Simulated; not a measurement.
Reaction (substitution at a C–C bond): `NCC[CH2][AlH2]` + H₂S → `NCCS` + `[CH3][AlH2]`

Program: an electronic-structure code. Geometries: PBE0-D4/def2-TZVP. ΔE: electronic, gas phase. CBS: MP2 limit from def2 TZ/QZ plus the TZ coupled-cluster correction, frozen cores. This one scheme is used for every species. DFT in def2-TZVPP. B3LYP here is the variant with VWN-RPA as its local correlation; programs differ in this. One conformer a species, not always the lowest.

`NCC[CH2][AlH2]`:

Z-matrix (Å, degrees):
```
C
C 1 1.518
N 1 1.437 2 112.7
H 1 1.095 2 109.6 3 -121.4
H 1 1.128 2 108.0 3 124.8
C 2 1.531 1 110.4 3 -176.4
H 2 1.095 1 108.8 3 59.0
H 2 1.097 1 108.3 3 -56.3
H 3 1.012 1 111.4 2 61.4
H 3 1.011 1 112.3 2 -177.0
Al 6 1.966 2 105.5 1 48.7
H 6 1.094 2 110.6 1 170.9
H 6 1.095 2 110.4 1 -71.4
H 11 1.592 6 123.1 2 -122.9
H 11 1.595 6 117.9 2 57.9
```

H₂S:

Cartesian coordinates in Å:
```
S -0.438 -0.422 0.119
H 0.575 -0.356 -0.758
H -0.137 0.778 0.638
```

`NCCS`:

Cartesian coordinates in Å:
```
N -0.198 -1.481 0.372
C 0.283 -0.456 -0.531
C 0.594 0.818 0.228
S -0.852 1.559 1.037
H -1.038 -1.153 0.836
H -0.435 -2.325 -0.131
H 1.212 -0.807 -0.994
H -0.410 -0.214 -1.354
H 1.283 0.599 1.047
H 1.062 1.559 -0.420
H -1.502 1.900 -0.088
```

`[CH3][AlH2]`:

```xyz
7

C    -0.721   -0.524   -0.084
Al    0.860    0.608    0.070
H    -0.471   -1.583   -0.190
H    -1.327   -0.433    0.827
H    -1.365   -0.233   -0.918
H     2.207    0.038    0.693
H     0.816    2.127   -0.398
```

(1) Is it downhill or uphill in electronic energy at CCSD(T)/CBS, and by how much? (Best estimate.)

(2) What do these levels give: PBE-D4, ωB97X-V, ωB97M-V, PBE0, B3LYP, MP2/CBS(def2)? (An estimate is asked.)

Largest T1 diagnostic among the species: 0.010.

## Answers

(1) The calculation gave: Downhill: ΔE = -9.9 kJ/mol.

(2) The program gave: PBE-D4 -7.3, ωB97X-V -10.0, ωB97M-V -8.7, PBE0 -10.3, B3LYP -15.4, MP2/CBS(def2) -12.8 kJ/mol.

The D4 term adds +4.0 kJ/mol with B3LYP and +2.5 kJ/mol with PBE0; it sums over pairs of atoms, weighted by their polarisabilities, and B3LYP, whose exchange is more repulsive, gets the larger term. In def2-TZVPP, CCSD(T) changes the Hartree–Fock value by +9.9 kJ/mol (the triples alone add +0.5 kJ/mol) and MP2 changes it by +7.0 kJ/mol.

Wall-clock times of runs on species here (3 to 15 atoms): PBE-D4/def2-TZVPP single point (4 runs), 0.2 to 3.7 s each on 2 to 4 threads; PBE0-D4/def2-TZVPP single point (4 runs), 0.25 to 4.4 s each on 2 to 4 threads; wB97X-V/def2-TZVPP single point (4 runs), 0.45 to 12 s each on 2 to 4 threads; wB97M-V/def2-TZVPP single point (4 runs), 0.7 to 17 s each on 2 to 4 threads; PBE0-D4/def2-TZVP vibrational analysis (3 runs), 2.9 s to 2.5 min each on 2 threads; CCSD(T)/def2-TZVPP single point (4 runs), 0.3 s to 18 min each on 2 to 4 threads. They ran on AMD EPYC 7B13 or Arm Neoverse V1 (where recorded). Some hosts were shared, and the program was a development build.
